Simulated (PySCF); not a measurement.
TDDFT excited states: C5H17NSi3

Species: C5H17NSi3.
SMILES: `[SiH3]C([SiH3])[SiH2]N1CCCC1`

The calculation used TDDFT PBE0/def2-SVPD, vertical, gas phase, core orbitals frozen in the response in PySCF. The structure is a single PBE0-D3(BJ)/def2-SVP conformer in the gas phase; no vibrational or solvent corrections.

Problem. List the vertical singlet excitations with oscillator strengths and describe the spectrum.

Solution. 

```
state  E (eV)  λ (nm)       f  main configurations (H = HOMO, L = LUMO)
   S1    5.41   229.2   0.016                    H→L (85%), H→L+1 (11%)
   S2    5.48   226.3  0.0084                    H→L+1 (81%), H→L (11%)
   S3    5.95   208.5   0.015                   H→L+2 (79%), H→L+3 (9%)
   S4    6.09   203.5  0.0036                  H→L+3 (57%), H→L+4 (26%)
   S5    6.26   198.0   0.023     H→L+4 (41%), H→L+5 (29%), H→L+3 (17%)
   S6    6.33   196.0  0.0056     H→L+5 (42%), H→L+4 (23%), H→L+6 (14%)
   S7    6.41   193.4   0.025                  H→L+6 (59%), H→L+5 (21%)
   S8    6.57   188.8  0.0076                  H→L+7 (79%), H→L+8 (14%)
   S9    6.71   184.8   0.020     H→L+8 (50%), H→L+9 (20%), H→L+7 (14%)
  S10    6.82   181.9   0.017    H→L+9 (58%), H→L+8 (22%), H→L+10 (11%)
```

Triplets, Tamm–Dancoff:

```
state  E (eV)  λ (nm)  main configurations (H = HOMO, L = LUMO)
   T1    5.29   234.2                    H→L (80%), H→L+1 (11%)
   T2    5.34   232.0                    H→L+1 (74%), H→L (13%)
   T3    5.77   215.0      H→L+2 (61%), H→L+3 (12%), H→L+5 (8%)
   T4    5.98   207.2     H→L+3 (47%), H→L+4 (19%), H→L+2 (12%)
```

The lowest singlet comes at 229 nm (522 kJ/mol) in the ultraviolet; it is weak; its leading configuration is HOMO→LUMO (85%). The strongest level in the table is S7 at 6.41 eV (193 nm, f = 0.025). Löwdin shares by element: HOMO nitrogen 51%, carbon 18% or more, silicon 6% or more (atoms not listed hold the other 25%); LUMO silicon 41%, hydrogen 9% or more (atoms not listed hold the other 50%). The oscillator strengths of these states sum to 0.141; summed over the whole spectrum of an exact calculation they would give the number of electrons, 96 (Thomas–Reiche–Kuhn). Weighted by f, the mean energy of these states is 6.26 eV. Orbital energies (eV): HOMO-3 -9.08, HOMO-2 -8.73, HOMO-1 -8.46, HOMO -6.21, LUMO 0.20, LUMO+1 0.42, LUMO+2 0.73. No computed singlet lies in the visible range (380 to 750 nm); the lowest, at 229 nm, stands 2.15 eV above its violet end (3.26 eV). All these states lie below the vertical ionisation energy of 7.83 eV (ΔSCF). Singlets were solved by full linear response, triplets in the Tamm–Dancoff approximation.

Without π bonds the low states are Rydberg-like; a valence basis with one diffuse set may place them up to an eV too high.

The TDDFT PBE0/def2-SVPD run behind this (26 atoms in its input) took 4.2 min on one thread of Arm Neoverse V2, with a peak memory of 1.5 GiB. The host was shared, so the time is rough.
